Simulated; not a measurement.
Harmonic frequencies (cm⁻¹) at PBE0-D4/def2-TZVP from the program: 13, 57, 157, 171, 177, 349, 375, 430, 518, 558, 635, 690, 795, 884, 932, 2213, 2223, 3951.

Each molecule was computed in one conformer, which needn't be the lowest.

(1) Which molecule is it?
A. `N=C1OC1N`
B. `[OH][Al]([Cl])[SiH2]Cl`
C. `[SiH3][O][Al]([Cl])[Cl]`
D. `BSC(=C)Cl`

Answers

(1) B.

Wall times of runs on species here: PBE0-D4/def2-TZVP vibrational analysis (4 runs), 37 s to 2.3 min each. They ran on 2 to 4 threads of AMD EPYC 7R13 or Arm Neoverse V1 (where recorded), plus one NVIDIA H100 GPU for one of the runs. Some shared hosts and GPUs; development build.
